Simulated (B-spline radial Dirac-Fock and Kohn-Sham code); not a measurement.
## Fr⁵⁺: photoemission with 1560 eV photons

System: the Fr⁵⁺ ion, configuration [Xe] 4f14 5d10 6s2 6p2.

The run's input, task.json:

```json
{"items": [{
  "Z": 87,
  "q": 5,
  "cfg": [[1, 0, 2], [2, 0, 2], [2, 1, 6], [3, 0, 2], [3, 1, 6], [3, 2, 10], [4, 0, 2], [4, 1, 6], [4, 2, 10], [4, 3, 14], [5, 0, 2], [5, 1, 6], [5, 2, 10], [6, 0, 2], [6, 1, 2]],
  "A": 223,
  "rrms": 5.6951,
  "do": ["binding", "quiet", "photo", "scan"],
  "hv": [44.3, 52.9, 85.6, 92.6, 114.0, 130.0, 492.0, 625.0, 651.0, 1400.0, 1560.0, 1670.0, 2330.0, 2570.0, 2890.0, 3350.0, 5430.0, 5890.0, 14900.0, 20000.0, 40100.0, 48200.0, 78400.0, 91200.0]
}]}
```

Launch: `python xray_run.py task.json out`

These are calculated numbers from an atomic code on a B-spline grid; the model is Dirac-Hartree-Slater photoionisation with all multipoles and Dirac-Fock thresholds. The asymmetry parameter β is from the dipole term alone. Kinetic energies are from the vacuum level. Open shells are spread statistically over j, without multiplet splitting.

The last column is dσ/dΩ = σ/(4π) · [1 − (β/2) P₂(cos θ)] at θ = 90° from the beam of unpolarised light.

| subshell | electrons | binding (eV) | kinetic (eV) | σ (kb) | β | dσ/dΩ (kb/sr) |
| --- | --- | --- | --- | --- | --- | --- |
| 4s | 2 | 1220.1 | 339.9 | 26.6 | 1.67 | 3.00 |
| 4p1/2 | 2 | 1072.7 | 487.3 | 26.6 | 1.03 | 2.66 |
| 4p3/2 | 4 | 904.7 | 655.3 | 93.7 | 1.12 | 9.54 |
| 4d3/2 | 4 | 666.7 | 893.3 | 132 | 0.89 | 12.8 |
| 4d5/2 | 6 | 635.5 | 924.5 | 196 | 1.10 | 19.8 |
| 4f5/2 | 6 | 322.0 | 1238.0 | 178 | 1.00 | 17.7 |
| 4f7/2 | 8 | 314.7 | 1245.3 | ? | ? | ? |
| 5s | 2 | 299.4 | 1260.6 | 8.40 | 1.77 | 0.964 |
| 5p1/2 | 2 | 243.1 | 1316.9 | 8.04 | 1.52 | 0.882 |
| 5p3/2 | 4 | 207.3 | 1352.7 | 22.7 | 1.44 | 2.46 |
| 5d3/2 | 4 | 122.8 | 1437.2 | 22.5 | 1.19 | 2.32 |
| 5d5/2 | 6 | 117.8 | 1442.2 | 32.6 | 1.32 | 3.45 |
| 6s | 2 | 82.37 | 1477.6 | 1.82 | 1.78 | 0.210 |
| 6p1/2 | 0.67 | 67.77 | 1492.2 | 0.527 | 1.57 | 0.0584 |
| 6p3/2 | 1.33 | 61.31 | 1498.7 | 1.44 | 1.49 | 0.157 |

Question: What are σ and β for 4f7/2?

Answer: σ = 226 kb, the largest of all subshells and 23 % of the total, and β = 1.01, which gives dσ/dΩ = 22.5 kb/sr.

Run: 11 s of CPU time on 1 thread of Neoverse-N1 (shared host), peak memory 0.43 GiB.
